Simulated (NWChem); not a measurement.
|  | SMILES | formula | geometry optimised at |
|---|---|---|---|
| A | O[SiH](O)[SiH2]F | Si2H5O2F | PBE0/def2-SVP |
| B | F[C@@H]1N=C[SiH2]1 | C2H4FNSi | PBE0/def2-SVP |
| C | [Si@@H]1(C=NC1)F | C2H4FNSi | PBE0/def2-SVP |
| D | O[Si@@H](F)[SiH2]O | Si2H5O2F | PBE0/def2-SVP |

Rank by dipole moment, lowest first, as NWChem gives it at M06-2X/def2-SVP. Flexible species stand in one conformer each, which need not be the lowest.

C (0.93 D), D (1.73 D), B (2.97 D), A (3.34 D)
